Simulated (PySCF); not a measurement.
Here is a job for PySCF.
```python
from pyscf import gto, scf
from pyscf.hessian import thermo

mol = gto.M(
    atom='''
F    -0.000000   -0.000000   -0.615926
F     0.000000    0.000000    0.615926
''',
    basis='6-31g*',
    charge=1,
    spin=1,
    verbose=3,
)

mf = scf.UHF(mol)
mf.kernel()
hess = mf.Hessian().kernel()
freq = thermo.harmonic_analysis(mf.mol, hess)
print('frequencies / cm-1', freq['freq_wavenumber'].round(1))
th = thermo.thermo(mf, freq['freq_au'], 298.15, 101325)
thermo.dump_thermo(mf.mol, th)
```

Question: Give the harmonic frequencies (imaginary ones negative) at the level HF/6-31G*, frequencies.

Answer: 1529 cm⁻¹

This value belongs to the state on which the SCF converged, which isn't shown to be the lowest.
